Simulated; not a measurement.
System: diphosphane, P2H4 (charge 0, singlet), in the anti (trans) conformation, not the gauche form that predominates in the gas phase. SMILES: PP

Atoms: P1, P2, H3, H4, H5, H6. Bonds: P1-P2, P1-H3, P1-H4, P2-H5, P2-H6.

Optimised bond lengths (Å) and angles (degrees) at several levels: HF/def2-TZVP with the program; r2SCAN/def2-TZVP with the program; B3LYP-D3(BJ)/def2-TZVP with the program.

| coordinate | HF/def2-TZVP | r2SCAN/def2-TZVP | B3LYP-D3(BJ)/def2-TZVP |
|---|---|---|---|
| P1-P2 | [?] | 2.237 | 2.250 |
| P1-H3 | [?] | 1.423 | 1.421 |
| P2-P1-H3 | [?] | 93.5 | 93.7 |
| H3-P1-H4 | [?] | 91.7 | 92.3 |

Problem. What belongs in the gaps?

Solution. 
- P1-P2, HF/def2-TZVP: 2.232
- P1-H3, HF/def2-TZVP: 1.407
- P2-P1-H3, HF/def2-TZVP: 95.5
- H3-P1-H4, HF/def2-TZVP: 94.5
